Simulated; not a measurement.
Calculated with an electronic-structure code (gas phase, PBE0-D4/def2-TZVP geometries, no zero-point term in ΔE). CCSD(T)/CBS is the MP2 limit (def2-TZVPP, def2-QZVPP) plus CCSD(T) − MP2 in def2-TZVPP, frozen cores. This one scheme is used for every species. Functionals use def2-TZVPP. B3LYP here is the variant with VWN-RPA as its local correlation; programs differ in this. Each species was taken in one conformer, which may not be the lowest.

Consider the hydrogenolysis of a C–B bond: `C[CH]([AlH2])BF` + H₂ → `C[CH2][AlH2]` + `BF`.

Problem. Is it downhill or uphill in electronic energy at CCSD(T)/CBS, and by how much? (Best estimate.)

Solution. The calculation gave: Uphill: ΔE = +21.0 kJ/mol.

Problem. What do these levels give: PBE0-D4, B3LYP-D4, ωB97X-V, B2PLYP, PBE, r2SCAN, SCS-MP2/def2-TZVPP, CCSD/def2-TZVPP, HF/def2-QZVPP, MP2/def2-QZVPP, SCS-MP2/def2-QZVPP, MP2/CBS(def2)? (Best estimate.)

Solution. The program gave: PBE0-D4 24.8, B3LYP-D4 19.0, ωB97X-V 18.2, B2PLYP 13.8, PBE 24.3, r2SCAN 28.4, SCS-MP2/def2-TZVPP 14.7, CCSD/def2-TZVPP 12.9, HF/def2-QZVPP -13.0, MP2/def2-QZVPP 25.0, SCS-MP2/def2-QZVPP 15.7, MP2/CBS(def2) 25.9 kJ/mol.

Largest T1 diagnostic among the species: 0.013.

From PBE to PBE0 (25 % exact exchange), in def2-TZVPP and without D4, ΔE moves by −4.7 kJ/mol. In def2-TZVPP, CCSD(T) changes the Hartree–Fock value by +31.7 kJ/mol (the triples alone add +6.0 kJ/mol) and MP2 changes it by +36.6 kJ/mol. The D4 term adds +9.6 kJ/mol with B3LYP and +5.2 kJ/mol with PBE0; it sums over pairs of atoms, weighted by their polarisabilities, and B3LYP, whose exchange is more repulsive, gets the larger term.

Wall-clock times of runs on species here (2 to 12 atoms): PBE0-D4/def2-TZVPP single point (4 runs), 0.05 to 2.3 s each on 2 to 4 threads; PBE0-D4/def2-TZVP vibrational analysis (3 runs), 0.15 to 58 s each on 2 threads; CCSD(T)/def2-TZVPP single point (4 runs), 0.1 to 93 s each on 2 to 4 threads; PBE0-D4/def2-TZVP relaxation (4 runs), 0.15 to 44 s each on 2 to 4 threads. The processor was AMD EPYC 7R13 (where recorded). Some hosts were shared, and the program was a development build.
